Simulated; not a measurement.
The numbers below are computed, except where a source is named.
Task: Coulomb parameter of the 5f shell of neutral mendelevium in the model configuration [Rn] 5f11.5 6d1.5 7s2, as a second difference U = [E(n + 0.25) + E(n - 0.25) - 2 E(n)] / (0.25)^2 with all orbitals relaxed. "Bare": the charge of the atom changes with n. "Screened": the 6d shell takes up the change at fixed total charge, which measures U(5f,5f) + U(6d,6d) - 2 U(5f,6d). Code: a radial shooting solver on a logarithmic mesh with Libxc functionals. Model: scalar-relativistic Kohn-Sham, SCAN, spin-unpolarised, spherical densities, finite nucleus; meta-GGA in the generalised Kohn-Sham scheme; Fermi nuclear charge, rms radius 5.89 fm (estimated from 0.836 A^(1/3) + 0.57 fm). Estimate both.

Result: U(bare) = 11.625 eV, U(screened by 6d) = 3.605 eV, against the Slater integral F0(5f,5f) = 24.127 eV with frozen orbitals. The step up makes a negative ion, whose loosely bound charge lowers the bare value.

Time and hardware: 5 timed runs behind this took 0.19 s of wall time each, on one thread (processor not recorded).
